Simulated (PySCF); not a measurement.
Species: C5H8Se.
SMILES: `C=CC1C[Se]C1`

The closed-shell SCF was solved with PySCF and density fitting under several settings on one GFN2-xTB geometry (grid level 2 and gas phase unless stated).

```json
{"settings": "mPW1PW91/STO-3G, grid level 3, start guess huckel", "basis functions": "51", "SCF cycles": "13", "E (Eh)": "-2568.0448", "HOMO (eV)": "-3.70", "LUMO (eV)": "2.82", "dipole (D)": "1.41"}
{"settings": "PBE0/def2-TZVP, IEF-PCM tetrahydrofuran, start guess vsap, energy threshold 1e-06 Eh", "basis functions": "251", "SCF cycles": "11", "E (Eh)": "-2596.4041", "HOMO (eV)": "-6.17", "LUMO (eV)": "-0.74", "dipole (D)": "2.44"}
{"settings": "B97-2/STO-3G, damping 0.3 at the start, DIIS from the seventh cycle", "basis functions": "51", "SCF cycles": "10", "E (Eh)": "-2568.5470", "HOMO (eV)": "-3.47", "LUMO (eV)": "2.68", "dipole (D)": "1.41"}
```

Q: Estimate the row for these settings: PBE0/STO-3G, energy threshold 1e-07 Eh.

A: 
```json
{"settings": "PBE0/STO-3G, energy threshold 1e-07 Eh", "basis functions": "51", "SCF cycles": "8", "E (Eh)": "-2567.4110", "HOMO (eV)": "-3.63", "LUMO (eV)": "2.89", "dipole (D)": "1.44"}
```

Q: Over all rows, what range does the HOMO–LUMO gap span?

A: From 5.43 eV to 6.52 eV.

Whole jobs, the steps after the SCF included, on Intel Xeon Platinum 8488C, one thread, no GPU (shared host):

| settings | work after the SCF | wall time | peak memory |
| --- | --- | --- | --- |
| mPW1PW91/STO-3G, grid level 3, start guess huckel | shieldings, ring-centre shieldings, charges and field gradients | 10 s | 0.60 GiB |
| PBE0/def2-TZVP, IEF-PCM tetrahydrofuran, start guess vsap, energy threshold 1e-06 Eh | 3 singlets by TDA, polarisability | 64 s | 1.2 GiB |
| B97-2/STO-3G, damping 0.3 at the start, DIIS from the seventh cycle | 3 singlets by full TDDFT, 5 Tamm–Dancoff triplets, polarisability | 6.3 s | 0.60 GiB |
| PBE0/STO-3G, energy threshold 1e-07 Eh | 3 singlets by TDA, polarisability | 4.5 s | 0.60 GiB |

The species at its GFN2-xTB geometry (one conformer only).

Conformer computed: `[CH2:1]=[CH:2][CH:3]1[CH2:4][Se:5][CH2:6]1`: C1–C2–C3–C4 -124°.
